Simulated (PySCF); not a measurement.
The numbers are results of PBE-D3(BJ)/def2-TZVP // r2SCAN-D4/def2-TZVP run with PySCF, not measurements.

```python
import json, numpy as np
from pyscf import gto, dft
from fastk import lowrank_exchange
atoms = """
O     -1.582382     0.041212     1.169176
Si    -0.559650    -0.109170    -0.082752
O      0.674836    -1.143237     0.100808
Si     1.917885     0.065983    -0.128376
H     -1.225384    -0.017164     2.060866
H     -1.370190    -0.215595    -1.300756
H      1.790223     0.203098    -1.657568
H      0.354662     1.174874    -0.161399
"""
def scf(charge, spin, dm0=None):
    mol = gto.M(atom=atoms, basis='def2-tzvp', ecp={}, charge=charge, spin=spin, verbose=4, max_memory=3780)
    mf = dft.KS(mol, xc='pbe').density_fit(auxbasis="def2-universal-jkfit")
    mf.disp = 'd3bj'
    mf.grids.level = 3
    mf.conv_tol = 1e-8
    mf.max_cycle = 60
    mf.kernel(dm0)
    if not mf.converged:
        mf = mf.newton().run(mf.mo_coeff, mf.mo_occ).undo_soscf()
    return mf
mf = scf(0, 0)
lowrank_exchange(mf)  # same exchange matrices as the stock routine, built faster for response steps
e, occ = np.ravel(mf.mo_energy), np.ravel(mf.mo_occ)
ev = 27.211386245988
occupied, empty = np.sort(e[occ > 0]) * ev, np.sort(e[occ == 0]) * ev
print("highest occupied levels (eV):", np.round(occupied[-6:], 3))
print("lowest empty levels (eV):", np.round(empty[:6], 3))
res = dict(converged=bool(mf.converged), energy=mf.e_tot, dispersion=float(mf.get_dispersion()) if mf.do_disp() else 0.0, nlc=bool(mf.do_nlc()), nao=mf.mol.nao, cycles=mf.cycles,
           occupied=occupied[-8:].tolist(), empty=empty[:8].tolist(), dipole=mf.dip_moment().tolist(), s2=float(mf.spin_square()[0]),
           mulliken=mf.mulliken_pop(verbose=3)[1].tolist(), meta_lowdin=mf.mulliken_meta(verbose=3)[1].tolist())
mf.grids = dft.gen_grid.Grids(mf.mol).set(level=1).build()  # coarser grid for the response steps
for singlet, n in ((True, 6), (False, 3)):
    td = mf.TDA(); td.singlet = singlet; td.nstates = n; td.conv_tol = 1e-4; td.kernel(); td.analyze(verbose=3)
    res["singlets" if singlet else "triplets"] = dict(e=(td.e * ev).tolist(), converged=np.ravel(td.converged).tolist(), f=td.oscillator_strength().tolist() if singlet else None)
dm = mf.make_rdm1()
res["vertical"] = []
for charge, spin in [(1, 1)]:
    ion = scf(charge, spin, np.array([dm / 2, dm / 2]) if dm.ndim == 2 else dm.sum(0))
    res["vertical"].append(dict(charge=charge, spin=spin, energy=ion.e_tot, converged=bool(ion.converged), s2=float(ion.spin_square()[0]), homo=float(np.ravel(ion.mo_energy)[np.ravel(ion.mo_occ) > 0].max() * ev)))
json.dump(res, open("result.json", "w"))
```

Output (fastk is a local helper that only speeds up exchange builds; the second block of atomic charges is the meta-Löwdin one):

```
nuclear repulsion = 221.477601581205
number of shells = 64
number of NR pGTOs = 250
number of NR cGTOs = 160
basis = def2-tzvp
ecp = {}

******** <class 'pyscf.df.df_jk.DFRKS'> ********
method = DFRKS
initial guess = minao
damping factor = 0
level_shift factor = 0
DIIS = <class 'pyscf.scf.diis.CDIIS'>
diis_start_cycle = 1
diis_space = 8
diis_damp = 0
SCF conv_tol = 1e-08
SCF conv_tol_grad = None
SCF max_cycles = 60
direct_scf = False
XC library pyscf.dft.libxc version 7.1.2
    S. Lehtola, C. Steigemann, M. J. T. Oliveira, and M. A. L. Marques,  SoftwareX 7, 1–5 (2018)
XC functionals = pbe
    J. P. Perdew, K. Burke, and M. Ernzerhof,  Phys. Rev. Lett. 77, 3865 (1996)
    J. P. Perdew, K. Burke, and M. Ernzerhof,  Phys. Rev. Lett. 78, 1396 (1997)
    J. P. Perdew, K. Burke, and M. Ernzerhof,  Phys. Rev. Lett. 77, 3865 (1996)
    J. P. Perdew, K. Burke, and M. Ernzerhof,  Phys. Rev. Lett. 78, 1396 (1997)
radial grids:
    Treutler-Ahlrichs [JCP 102, 346 (1995); DOI:10.1063/1.469408] (M4) radial grids

becke partition: Becke, JCP 88, 2547 (1988); DOI:10.1063/1.454033
grids dens level: 3
symmetrized grids: False
small_rho_cutoff = 0
Initial guess from minao.
tot grids = 105760
Calc dispersion correction with DFTD3.
Parameters: xc=pbe, version=d3bj, atm=False
init E= -731.836154601035
  HOMO = -0.234880211680291  LUMO = -0.109287085219963  gap/eV = 3.41756
cycle= 1 E= -731.27489567895  delta_E= 0.561  |g|= 1.22  |ddm|= 2.27
  HOMO = -0.0967139147242423  LUMO = -0.0696363954576824  gap/eV = 0.73682
cycle= 2 E= -728.836785607979  delta_E= 2.44  |g|=  3.4  |ddm|= 3.23
  HOMO = -0.174194303891028  LUMO = -0.0700430693555085  gap/eV = 2.83410
cycle= 3 E= -731.491399291894  delta_E= -2.65  |g|= 0.391  |ddm|= 2.99
  HOMO = -0.196434744314182  LUMO = -0.0936698205015176  gap/eV = 2.79638
cycle= 4 E= -731.50564338551  delta_E= -0.0142  |g|= 0.381  |ddm|= 0.545
  HOMO = -0.205706634911685  LUMO = -0.0977940821926353  gap/eV = 2.93645
cycle= 5 E= -731.53050044941  delta_E= -0.0249  |g|= 0.0948  |ddm|= 0.232
  HOMO = -0.196423788568282  LUMO = -0.0911799283248058  gap/eV = 2.86383
cycle= 6 E= -731.532768227402  delta_E= -0.00227  |g|= 0.0237  |ddm|=  0.1
  HOMO = -0.197049858079978  LUMO = -0.0911575642624385  gap/eV = 2.88148
cycle= 7 E= -731.532896527058  delta_E= -0.000128  |g|= 0.00662  |ddm|= 0.0238
  HOMO = -0.196952269278199  LUMO = -0.0911751235961091  gap/eV = 2.87834
cycle= 8 E= -731.532907553943  delta_E= -1.1e-05  |g|= 0.00244  |ddm|= 0.0104
  HOMO = -0.197006589575786  LUMO = -0.0911802758408484  gap/eV = 2.87968
cycle= 9 E= -731.532909693056  delta_E= -2.14e-06  |g|= 0.000452  |ddm|= 0.00376
  HOMO = -0.197033783498306  LUMO = -0.0911817926676903  gap/eV = 2.88038
cycle= 10 E= -731.532909744861  delta_E= -5.18e-08  |g|= 0.000172  |ddm|= 0.000697
  HOMO = -0.197020628257071  LUMO = -0.0911760769062084  gap/eV = 2.88018
cycle= 11 E= -731.532909753508  delta_E= -8.65e-09  |g|= 4.25e-05  |ddm|= 0.000254
  HOMO = -0.19702037550671  LUMO = -0.0911770319148033  gap/eV = 2.88014
Extra cycle  E= -731.532909753098  delta_E= 4.1e-10  |g|= 5.22e-05  |ddm|= 0.000133
converged SCF energy = -731.532909753098
highest occupied levels (eV): [-9.435 -9.357 -8.899 -8.472 -7.66  -5.361]
lowest empty levels (eV): [-2.481 -0.927 -0.515  0.283  1.109  1.496]
Calc dispersion correction with DFTD3.
Parameters: xc=pbe, version=d3bj, atm=False
Dipole moment(X, Y, Z, Debye): -0.99655,  0.51453,  0.84640
 ** Mulliken atomic charges  **
charge of    0O =     -0.45172
charge of    1Si =      0.44195
charge of    2O =     -0.34712
charge of    3Si =      0.07389
charge of    4H =      0.32426
charge of    5H =     -0.00661
charge of    6H =     -0.04590
charge of    7H =      0.01125
 ** Mulliken atomic charges  **
charge of    0O =     -0.70617
charge of    1Si =      1.09850
charge of    2O =     -0.78904
charge of    3Si =      0.35000
charge of    4H =      0.36141
charge of    5H =     -0.08858
charge of    6H =     -0.11990
charge of    7H =     -0.10623
tot grids = 33072

******** <class 'pyscf.tdscf.rks.TDA'> for <class 'pyscf.df.df_jk.DFRKS'> ********
nstates = 6 singlet
deg_eia_thresh = 1.000e-03
wfnsym = None
conv_tol = 0.0001
eigh lindep = 1e-12
eigh level_shift = 0
eigh max_cycle = 100

Excitation energies (eV)
[3.45545715 4.77867227 4.94142052 5.53900225 6.08060361 6.2675443 ]

** Singlet excitation energies and oscillator strengths **
Excited State   1:      3.45546 eV    358.81 nm  f=0.0357
Excited State   2:      4.77867 eV    259.45 nm  f=0.0557
Excited State   3:      4.94142 eV    250.91 nm  f=0.0056
Excited State   4:      5.53900 eV    223.84 nm  f=0.0889
Excited State   5:      6.08060 eV    203.90 nm  f=0.1026
Excited State   6:      6.26754 eV    197.82 nm  f=0.0531

******** <class 'pyscf.tdscf.rks.TDA'> for <class 'pyscf.df.df_jk.DFRKS'> ********
nstates = 3 triplet
deg_eia_thresh = 1.000e-03
wfnsym = None
conv_tol = 0.0001
eigh lindep = 1e-12
eigh level_shift = 0
eigh max_cycle = 100

Excitation energies (eV)
[2.28209386 4.01042956 4.71139894]

** Triplet excitation energies and oscillator strengths **
Excited State   1:      2.28209 eV    543.29 nm  f=0.0000
Excited State   2:      4.01043 eV    309.15 nm  f=0.0000
Excited State   3:      4.71140 eV    263.16 nm  f=0.0000

nuclear repulsion = 221.477601581205
number of shells = 64
number of NR pGTOs = 250
number of NR cGTOs = 160
basis = def2-tzvp
ecp = {}

******** <class 'pyscf.df.df_jk.DFUKS'> ********
method = DFUKS
initial guess = minao
damping factor = 0
level_shift factor = 0
DIIS = <class 'pyscf.scf.diis.CDIIS'>
diis_start_cycle = 1
diis_space = 8
diis_damp = 0
SCF conv_tol = 1e-08
SCF conv_tol_grad = None
SCF max_cycles = 60
direct_scf = False
number electrons alpha = 24  beta = 23
XC library pyscf.dft.libxc version 7.1.2
    S. Lehtola, C. Steigemann, M. J. T. Oliveira, and M. A. L. Marques,  SoftwareX 7, 1–5 (2018)
XC functionals = pbe
    J. P. Perdew, K. Burke, and M. Ernzerhof,  Phys. Rev. Lett. 77, 3865 (1996)
    J. P. Perdew, K. Burke, and M. Ernzerhof,  Phys. Rev. Lett. 78, 1396 (1997)
    J. P. Perdew, K. Burke, and M. Ernzerhof,  Phys. Rev. Lett. 77, 3865 (1996)
    J. P. Perdew, K. Burke, and M. Ernzerhof,  Phys. Rev. Lett. 78, 1396 (1997)
radial grids:
    Treutler-Ahlrichs [JCP 102, 346 (1995); DOI:10.1063/1.469408] (M4) radial grids

becke partition: Becke, JCP 88, 2547 (1988); DOI:10.1063/1.454033
grids dens level: 3
symmetrized grids: False
small_rho_cutoff = 0
tot grids = 105760
Calc dispersion correction with DFTD3.
Parameters: xc=pbe, version=d3bj, atm=False
init E= -731.532909753098
  alpha nocc = 24  HOMO = -0.197017530677996  LUMO = -0.0911738673372113
  beta  nocc = 23  HOMO = -0.281512826988541  LUMO = -0.197017530677996

WARN: HOMO -0.197017530677996 >= LUMO -0.197017530677996

cycle= 1 E= -731.188307513615  delta_E= 0.345  |g|= 0.185  |ddm|= 0.699
  alpha nocc = 24  HOMO = -0.467209071535093  LUMO = -0.358316077458809
  beta  nocc = 23  HOMO = -0.491705055629923  LUMO = -0.465420306606058
  HOMO = -0.467209071535  LUMO = -0.465420306606  gap/eV = 0.04867
cycle= 2 E= -730.719736319704  delta_E= 0.469  |g|= 0.771  |ddm|= 1.09
  alpha nocc = 24  HOMO = -0.491707768892202  LUMO = -0.330032023995066
  beta  nocc = 23  HOMO = -0.510758043392982  LUMO = -0.450229292352873
  HOMO = -0.491707768892  LUMO = -0.450229292353  gap/eV = 1.12869
cycle= 3 E= -731.202106696175  delta_E= -0.482  |g|= 0.226  |ddm|= 0.907
  alpha nocc = 24  HOMO = -0.470354329170904  LUMO = -0.311391704814511
  beta  nocc = 23  HOMO = -0.490475678959479  LUMO = -0.426274385124117
  HOMO = -0.470354329171  LUMO = -0.426274385124  gap/eV = 1.19948
cycle= 4 E= -731.219309601644  delta_E= -0.0172  |g|= 0.0638  |ddm|= 0.126
  alpha nocc = 24  HOMO = -0.470216352627153  LUMO = -0.305603402492686
  beta  nocc = 23  HOMO = -0.482353133177836  LUMO = -0.420335849036405
  HOMO = -0.470216352627  LUMO = -0.420335849036  gap/eV = 1.35732
cycle= 5 E= -731.220112978869  delta_E= -0.000803  |g|= 0.0577  |ddm|= 0.0592
  alpha nocc = 24  HOMO = -0.473275007627877  LUMO = -0.308376082136945
  beta  nocc = 23  HOMO = -0.477997574653826  LUMO = -0.421660678947255
  HOMO = -0.473275007628  LUMO = -0.421660678947  gap/eV = 1.40450
cycle= 6 E= -731.221400496197  delta_E= -0.00129  |g|= 0.0268  |ddm|= 0.0449
  alpha nocc = 24  HOMO = -0.47531580351446  LUMO = -0.30880695918794
  beta  nocc = 23  HOMO = -0.478935674088486  LUMO = -0.421797523687232
  HOMO = -0.475315803514  LUMO = -0.421797523687  gap/eV = 1.45631
cycle= 7 E= -731.221671853365  delta_E= -0.000271  |g|= 0.00839  |ddm|= 0.0231
  alpha nocc = 24  HOMO = -0.476825219786678  LUMO = -0.309609826322024
  beta  nocc = 23  HOMO = -0.478867589573117  LUMO = -0.422625339915662
  HOMO = -0.476825219787  LUMO = -0.422625339916  gap/eV = 1.47485
cycle= 8 E= -731.221719707791  delta_E= -4.79e-05  |g|= 0.00202  |ddm|= 0.00972
  alpha nocc = 24  HOMO = -0.476976556376605  LUMO = -0.309703646220711
  beta  nocc = 23  HOMO = -0.47900599555426  LUMO = -0.422678525503805
  HOMO = -0.476976556377  LUMO = -0.422678525504  gap/eV = 1.47752
cycle= 9 E= -731.221721445899  delta_E= -1.74e-06  |g|= 0.000814  |ddm|= 0.00159
  alpha nocc = 24  HOMO = -0.477017007793753  LUMO = -0.30970403347375
  beta  nocc = 23  HOMO = -0.478913365121012  LUMO = -0.422707822614299
  HOMO = -0.477017007794  LUMO = -0.422707822614  gap/eV = 1.47783
cycle= 10 E= -731.221721817294  delta_E= -3.71e-07  |g|= 0.000231  |ddm|= 0.000757
  alpha nocc = 24  HOMO = -0.477035743636747  LUMO = -0.309717619388607
  beta  nocc = 23  HOMO = -0.478898735862576  LUMO = -0.422728994348446
  HOMO = -0.477035743637  LUMO = -0.422728994348  gap/eV = 1.47776
cycle= 11 E= -731.221721847318  delta_E= -3e-08  |g|= 6.22e-05  |ddm|= 0.000258
  alpha nocc = 24  HOMO = -0.477035184635976  LUMO = -0.309716390784416
  beta  nocc = 23  HOMO = -0.478905039813642  LUMO = -0.422734512765167
  HOMO = -0.477035184636  LUMO = -0.422734512765  gap/eV = 1.47760
cycle= 12 E= -731.221721849286  delta_E= -1.97e-09  |g|= 2.3e-05  |ddm|= 7.1e-05
  alpha nocc = 24  HOMO = -0.477037027420218  LUMO = -0.309717647787068
  beta  nocc = 23  HOMO = -0.478910885684581  LUMO = -0.422736976121485
  HOMO = -0.47703702742  LUMO = -0.422736976121  gap/eV = 1.47758
Extra cycle  E= -731.221721848859  delta_E= 4.27e-10  |g|= 3.81e-05  |ddm|= 5.62e-05
converged SCF energy = -731.221721848859  <S^2> = 0.75519637  2S+1 = 2.0051896
```

Cost: around 120 core-seconds (rough).
